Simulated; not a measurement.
Calculated with an electronic-structure code (gas phase, PBE0-D4/def2-TZVP geometries, no zero-point term in ΔE). CCSD(T)/CBS is the MP2 limit (def2-TZVPP, def2-QZVPP) plus CCSD(T) − MP2 in def2-TZVPP, frozen cores. DFT in def2-TZVPP. B3LYP here is the variant with VWN-RPA as its local correlation; programs differ in this. Elements past krypton have def2 core potentials. For Sn outer-core shells are correlated without core-valence functions, which leaves a few kJ/mol of doubt a bond. Each species was taken in one conformer, which may not be the lowest.

`C=C[SiH2]BN` + `N[CH2][SnH3]` → `C=C[SiH2][SnH3]` + `NBCN`  (redistribution)

**Question.** Is it downhill or uphill in electronic energy at CCSD(T)/CBS, and by how much? (Best estimate.)

**Answer.** The calculation gave: Downhill: ΔE = -15.9 kcal/mol.

**Question.** What do these levels give: PBE-D4, r2SCAN-D4, B3LYP-D4, ωB97M-V, B2PLYP, PBE0, HF/def2-TZVPP, SCS-MP2/def2-TZVPP, SCS-MP2/def2-QZVPP, HF/CBS(def2), MP2/CBS(def2), CCSD/CBS(def2)? (Estimate.)

**Answer.** The program gave: PBE-D4 -16.2, r2SCAN-D4 -17.0, B3LYP-D4 -16.5, ωB97M-V -16.7, B2PLYP -16.2, PBE0 -17.1, HF/def2-TZVPP -17.9, SCS-MP2/def2-TZVPP -15.2, SCS-MP2/def2-QZVPP -15.6, HF/CBS(def2) -17.9, MP2/CBS(def2) -16.5, CCSD/CBS(def2) -16.4 kcal/mol.

Largest T1 diagnostic among the species: 0.013.

In def2-TZVPP, CCSD(T) changes the Hartree–Fock value by +2.8 kcal/mol (the triples alone add +0.5 kcal/mol) and MP2 changes it by +2.2 kcal/mol. From PBE to PBE0 (25 % exact exchange), in def2-TZVPP and without D4, ΔE moves by −0.9 kcal/mol.

Wall times of runs on species here (10 to 13 atoms): PBE-D4/def2-TZVPP single point (4 runs), 1.9 to 3.5 s each on 2 to 4 threads; r2SCAN-D4/def2-TZVPP single point (4 runs), 2.7 to 5.5 s each on 2 to 4 threads; MP2/def2-QZVPP single point (4 runs), 17 to 28 s each on 2 to 4 threads; PBE0-D4/def2-TZVP vibrational analysis (2 runs), 2 to 2.8 min each on 2 threads. They ran on various Arm Neoverse and Intel Xeon processors. The hosts were shared, so the times are rough. The program was a development build.
